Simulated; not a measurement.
Reactions of C₃H₁₀BN (`CCBCN`).

Calculated with an electronic-structure code (gas phase, PBE0-D4/def2-TZVP geometries, no zero-point term in ΔE). CBS: MP2 limit from def2 TZ/QZ plus the TZ coupled-cluster correction, frozen cores. This one scheme is used for every species. Elements past krypton have def2 core potentials. For Se, Te outer-core shells are correlated without core-valence functions, which leaves a few kJ/mol of doubt a bond. Scalar relativity is left out up to krypton. One conformer a species, not always the lowest.

| reaction | CCSD(T)/CBS(def2) (eV) |
| --- | --- |
| `CCBCN` + `O=C([SeH])O[SiH3]` → `CCBO[SiH3]` + `NCC(=O)[SeH]` | -1.40 |
| `CCBCN` + BH₃ → `BCBCC` + NH₃ | -1.18 |
| `CCBCN` + `OB(S)S` → `COB(S)S` + `CBCN` | 0.41 |
| `CCBCN` + H₂Te → `NCB[TeH]` + `CC` | ? |
| `CCBCN` + `C=C(O)C=N` → `C=C(C=N)OC` + `CBCN` | 0.72 |
| `CCBCN` + `C#CC` → `C#CCBCC` + CH₃NH₂ | ? |

(1) Fill in the missing values. (Best estimate.)

Largest T1 diagnostic: 0.014, for `O=C([SeH])O[SiH3]`.

## Answers

(1) Computed: `CCBCN` + H₂Te → `NCB[TeH]` + `CC`: -0.80 eV; `CCBCN` + `C#CC` → `C#CCBCC` + CH₃NH₂: -0.03 eV.

Wall-clock times of runs on species here: PBE0-D4/def2-TZVP relaxation (18 runs), 1.4 s to 3.4 min each. They ran on 2 to 4 threads of various AMD EPYC, Arm Neoverse and Intel Xeon processors (where recorded), plus one NVIDIA H100 GPU for one of the runs. Some shared hosts and GPUs; development build.
